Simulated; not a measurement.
The same atomization along the group C, Si, Ge, Sn.

Gas-phase electronic energies from the program, PBE0-D4/def2-TZVP geometries. CCSD(T)/CBS adds triple-zeta CCSD(T) − MP2 to the extrapolated MP2 energy (def2 sets, frozen cores). This one scheme is used for every species, atoms too. Functionals use def2-TZVPP. No spin–orbit coupling; open shells (•) take unrestricted orbitals. Spin–orbit coupling would lower the free atoms: a little for C, F, Si; clearly for Br, Ge; strongly for Sn. Elements past krypton have def2 core potentials. Bonds to Br, Ge, Sn are less sure, by a few kJ/mol each and by 10 to 20 or more in all where they break to atoms, as the def2 sets lack core-valence functions. Scalar relativity is left out up to krypton.

| reaction | r2SCAN-D4 (kcal/mol) | PBE-D4 (kcal/mol) | CCSD/CBS(def2) (kcal/mol) | MP2/CBS(def2) (kcal/mol) |
| --- | --- | --- | --- | --- |
| `FC(F)(Br)Br` → 2 Br• + C• + 2 F• | 372.7 | 393.1 | 353.4 | 392.1 |
| `F[Si](F)(Br)Br` → 2 Br• + Si• + 2 F• | 450.7 | 453.1 | 443.4 | 479.2 |
| `[F][Ge]([F])([Br])[Br]` → 2 Br• + Ge• + 2 F• | 379.9 | 384.9 | 368.3 | 402.2 |
| `[F][Sn]([F])([Br])[Br]` → 2 Br• + Sn• + 2 F• | 349.3 | 356.3 | 344.4 | 374.6 |

Task: Give the CCSD(T)/CBS values in the same order. (Best estimate.)

Result: Computed: 366.7, 452.8, 378.8, 355.3 kcal/mol.

Largest T1 diagnostic: 0.012, for Si•.

For atomizations the MP2-based limit and the directly extrapolated one differ by several kJ/mol either way, and by 10 to 25 for some Ge, Se and Sn compounds, so smaller differences from it don't rank the levels.

Wall-clock times of runs on species here (5 atoms): PBE-D4/def2-TZVPP single point (4 runs), 1.4 to 2.9 s each; r2SCAN-D4/def2-TZVPP single point (4 runs), 2.8 to 6 s each; PBE0-D4/def2-TZVP relaxation (4 runs), 16 to 37 s each; CCSD(T)/def2-TZVPP single point (4 runs), 26 s to 4.8 min each. They ran on 4 threads of Arm Neoverse V1 or Intel Xeon at 2.6 GHz. The hosts were shared, and the program was a development build.
